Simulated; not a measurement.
Gas-phase electronic energies from the program, PBE0-D4/def2-TZVP geometries. CCSD(T)/CBS adds triple-zeta CCSD(T) − MP2 to the extrapolated MP2 energy (def2 sets, frozen cores). Functionals use def2-TZVPP. B3LYP here is the variant with VWN-RPA as its local correlation; programs differ in this. Each species was taken in one conformer, which may not be the lowest. Close contacts that the SMILES don't draw, and that count in the energies: S···B 2.10 Å in `B[Si](C)(F)S`.

Reaction (redistribution): `B[Si](C)(F)S` + `[CH3][AlH][OH]` → `B[SiH](C)S` + `[OH][AlH][CH2]F`

Problem. Is it downhill or uphill in electronic energy at CCSD(T)/CBS, and by how much? (Estimate.)

Solution. Computed: Uphill: ΔE = +275.6 kJ/mol.

Problem. What do these levels give: r2SCAN-D4, PBE0-D4, B3LYP-D4, ωB97X-V, B2PLYP, PBE, HF/def2-TZVPP, MP2/def2-TZVPP, SCS-MP2/def2-TZVPP, CCSD/def2-TZVPP, CCSD(T)/def2-TZVPP, HF/CBS(def2)? (An estimate is asked.)

Solution. The calculation gave: r2SCAN-D4 291.4, PBE0-D4 282.2, B3LYP-D4 266.7, ωB97X-V 264.4, B2PLYP 272.3, PBE 285.3, HF/def2-TZVPP 216.0, MP2/def2-TZVPP 292.8, SCS-MP2/def2-TZVPP 272.4, CCSD/def2-TZVPP 264.4, CCSD(T)/def2-TZVPP 273.6, HF/CBS(def2) 217.3 kJ/mol.

Largest T1 diagnostic among the species: 0.012.

The D4 term adds +3.6 kJ/mol with B3LYP and +1.7 kJ/mol with PBE0; it sums over pairs of atoms, weighted by their polarisabilities, and B3LYP, whose exchange is more repulsive, gets the larger term. From PBE to PBE0 (25 % exact exchange), in def2-TZVPP and without D4, ΔE moves by −4.7 kJ/mol.

Wall-clock times of runs on species here (8 to 11 atoms): PBE0-D4/def2-TZVPP single point (4 runs), 2.9 to 8.5 s each; r2SCAN-D4/def2-TZVPP single point (4 runs), 4.9 to 13 s each; PBE0-D4/def2-TZVP relaxation (4 runs), 19 s to 1.8 min each; CCSD(T)/def2-TZVPP single point (4 runs), 38 s to 13 min each. They ran on 2 to 4 threads of Arm Neoverse N1 or Arm Neoverse V1 (where recorded). Some hosts were shared, so the times are rough. The program was a development build.
